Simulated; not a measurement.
`F[CH](F)[GeH2][SiH3]` + `BCO` → `BCOC(F)F` + `[SiH3][GeH3]`  (substitution at a C–Ge bond)

Calculated with an electronic-structure code (gas phase, PBE0-D4/def2-TZVP geometries, no zero-point term in ΔE). CCSD(T)/CBS adds triple-zeta CCSD(T) − MP2 to the extrapolated MP2 energy (def2 sets, frozen cores). DFT in def2-TZVPP. B3LYP here is the variant with VWN-RPA as its local correlation; programs differ in this. For Ge outer-core shells are correlated without core-valence functions, which leaves a few kJ/mol of doubt a bond. Scalar relativity is left out up to krypton. One conformer a species, not always the lowest. Close contacts that the SMILES don't draw, and that count in the energies: O···B 1.68 Å in `BCO`.

Problem. Is it downhill or uphill in electronic energy at CCSD(T)/CBS, and by how much? (An estimate is asked.)

Solution. Computed: Downhill: ΔE = -5.3 kcal/mol.

Problem. What do these levels give: B3LYP-D4, ωB97X-V, r2SCAN, B3LYP, CCSD(T)/def2-TZVPP, SCS-MP2/def2-QZVPP? (Best estimate.)

Solution. Computed: B3LYP-D4 -6.8, ωB97X-V -7.3, r2SCAN -6.3, B3LYP -7.1, CCSD(T)/def2-TZVPP -5.8, SCS-MP2/def2-QZVPP -5.5 kcal/mol.

Largest T1 diagnostic among the species: 0.012.

From PBE to PBE0 (25 % exact exchange), in def2-TZVPP and without D4, ΔE moves by −2.9 kcal/mol. In def2-TZVPP, CCSD(T) changes the Hartree–Fock value by +11.9 kcal/mol (the triples alone add +1.5 kcal/mol) and MP2 changes it by +13.4 kcal/mol.

Wall times of runs on species here (8 to 11 atoms): PBE0-D4/def2-TZVPP single point (4 runs), 0.8 to 6 s each; PBE0-D4/def2-TZVP vibrational analysis (3 runs), 26 s to 2.1 min each. They ran on 2 to 4 threads of AMD EPYC 7R13 or Arm Neoverse V2 (where recorded). Some hosts were shared, and the program was a development build.
